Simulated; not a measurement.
Input (PBE0/STO-3G):

Input:
```yaml
crystal:
  periodic: [false, false, false]
  atoms:
    - {symbol: N, position_ang: [-0.00000000, -0.00000000, -1.01096879]}
    - {symbol: P, position_ang: [0.00000000, 0.00000000, 0.47178544]}
basis:
  gaussian:
    orbitals: STO-3G
hamiltonian:
  xc: {name: PBE0}
```

Output:

```
Functional definition: PBE0
integrals: 0.00 GiB planned
160 factors; integrals over basis functions are off by at most 1.5e-5 eV
mean field: 0.05 GiB planned
mean field evaluation 1: about -10640.6294 eV, gradient 4.7e1 eV
mean field evaluation 2: about -10607.9456 eV, gradient 9.6e1 eV
mean field evaluation 4: about -10647.5299 eV, gradient 5.1e0 eV
mean field evaluation 8: about -10647.5927 eV, gradient 6.9e-2 eV
mean field evaluation 16: about -10647.5927 eV, gradient 1.5e-6 eV
mean field -10647.59267879 eV, -391.2918137480 hartree, gradient 1.5e-6 eV, S^2 0.000000; 0 other end points of the search recorded, 0 dependent functions left out
reference -10647.59268768 eV, -391.2918140745 hartree; 11, 11 occupied and 3, 3 virtual orbitals, 160 factors
Total energy: -10647.59268768 eV, -391.2918140745 hartree
```
